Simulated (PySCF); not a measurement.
# A survey of $^{31}$P NMR shifts

Computed data (PySCF 2.14): coordinates at the GFN2-xTB level, σ from GIAO-PBE0/pcSseg-1. Fast rotation and ring inversion assumed for equivalent nuclei, non-relativistic Hamiltonian, no solvent model, single conformer.

Shieldings were converted by a linear fit to measured shifts: $^{31}$P (scatter 18.1 ppm rms vs H3PO4, solution or neat liquid). Occasional misses reach two or three times the rms, and more in compound classes unlike the fitted ones.

(1) Give the $^{31}$P shifts of `CN1C=CN(C)[PH]1=O`, `CSc1ccpc(C)c1`, `CCc1cc(OC)pcp1`.

(2) Order these by $^{31}$P shift, lowest first.
A. CC(=O)[Si@@H](O[SiH3])[Si@H](C)P
B. CN1C=CN(C)[PH]1=O
C. CC(C)=Pc1cccs1

## Answers

(1) 
```tsv
compound	environment	δ (ppm)
CN1C=CN(C)[PH]1=O	phosphorus bonded to 2 N, O, H, in a 5-membered ring	-0.9
CSc1ccpc(C)c1	phosphorus bonded to 2 C, in a 6-membered ring	167.6
[CH3:1][CH2:2][c:3]1[cH:4][c:5]([O:6][CH3:7])[p:8][cH:9][p:10]1	P10: phosphorus bonded to 2 C, in a 6-membered ring	195.4
[CH3:1][CH2:2][c:3]1[cH:4][c:5]([O:6][CH3:7])[p:8][cH:9][p:10]1	P8: phosphorus bonded to 2 C, in a 6-membered ring	152.5
```

(2) A (-243.8 ppm, phosphorus bonded to Si, 2 H), B (-0.9 ppm, phosphorus bonded to 2 N, O, H, in a 5-membered ring), C (180.1 ppm, phosphorus bonded to 2 C).

Run times: 6 timed runs behind this (PBE0/pcSseg-1 NMR shielding; inputs of 17 to 22 atoms) took 28 s to 4.2 min of wall time each (median 47 s), on one thread of various Arm Neoverse and Intel Xeon processors (where recorded). Some hosts were shared, so the times are rough.
